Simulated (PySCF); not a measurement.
## Ds⁹²⁺: ionisation energy

Ds⁹²⁺ [Ar] (1S) → Ds⁹³⁺ [Ne] 3s2 3p5 (2P), as a difference of total energies. Computed with PySCF 2.14 in an uncontracted even-tempered set (16 s from 39 bohr⁻², ratio 2.5; 13 p from 51 bohr⁻², ratio 2.5; 4 d from 200 bohr⁻², ratio 2.7; 4 f from 290 bohr⁻², ratio 2.7), with scalar relativity by spin-free X2C-1e. Correlated levels: outer shells: 1s2 frozen; virtual orbitals above 40 to 60 times the deepest correlated orbital energy dropped. The calculations carry no spin-orbit coupling.

```tsv
method	ionisation energy (eV)
UHF	15567.2
MP2 (outer shells)	15568.7
SCS-MP2 (outer shells)	15568.5
CCSD (outer shells)	15568.6
CCSD(T) (outer shells)	15568.6
```

A first-order spin-orbit estimate (lowest level to lowest level, LS coupling) adds -723.7 eV.

Breit and QED terms and the two-electron picture change are absent.

For comparison: 14800 ± 400 eV (theoretical estimate listed by NIST; NIST Atomic Spectra Database, ionization energies).
